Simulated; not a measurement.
Results of a calculation; reference values are marked as such.
All-electron atom: Lr II in [Hg] 5f14 6p5.5 7s2 6f0.5 (fractional occupations, a model configuration). Code: a radial shooting solver on a logarithmic mesh with Libxc functionals. Model: Dirac Kohn-Sham, OLYP, spin-unpolarised, spherical densities, finite nucleus; open shells fill j = l - 1/2 first; Fermi nuclear charge, rms radius 5.95 fm (estimated from 0.836 A^(1/3) + 0.57 fm).

Unscreened Slater integrals over Kohn-Sham orbitals (eV). Large and small components are both included.

F0(6f5/2,6f5/2): 2.5225
F2(6f5/2,6f5/2): 1.3430
F4(6f5/2,6f5/2): 0.88042
F0(6f5/2,7s1/2): 3.2186
G3(6f5/2,7s1/2): 0.21511
F0(6f5/2,5f7/2): 3.2533
F2(6f5/2,5f7/2): 0.10359
F4(6f5/2,5f7/2): 0.017901
G2(6f5/2,5f7/2): 0.010382
G4(6f5/2,5f7/2): 0.0077740
G6(6f5/2,5f7/2): 0.0059774
F0(6f5/2,5f5/2): 3.2537
F2(6f5/2,5f5/2): 0.097687
F4(6f5/2,5f5/2): 0.016586
G0(6f5/2,5f5/2): 0.010160
G2(6f5/2,5f5/2): 0.010109
G4(6f5/2,5f5/2): 0.0075386
F0(7s1/2,7s1/2): 8.0435
F0(7s1/2,5f7/2): 10.196
G3(7s1/2,5f7/2): 0.53824
F0(7s1/2,5f5/2): 10.223
G3(7s1/2,5f5/2): 0.50629
F0(5f7/2,5f7/2): 24.909
F2(5f7/2,5f7/2): 12.328
F4(5f7/2,5f7/2): 8.0553
F6(5f7/2,5f7/2): 5.9196
F0(5f7/2,5f5/2): 25.294
F2(5f7/2,5f5/2): 12.529
F4(5f7/2,5f5/2): 8.1929
G2(5f7/2,5f5/2): 12.504
G4(5f7/2,5f5/2): 8.1795
G6(5f7/2,5f5/2): 6.0141
F0(5f5/2,5f5/2): 25.696
F2(5f5/2,5f5/2): 12.752
F4(5f5/2,5f5/2): 8.3483

Time and hardware: the run behind this took 0.27 s (wall time) on one thread (processor not recorded).
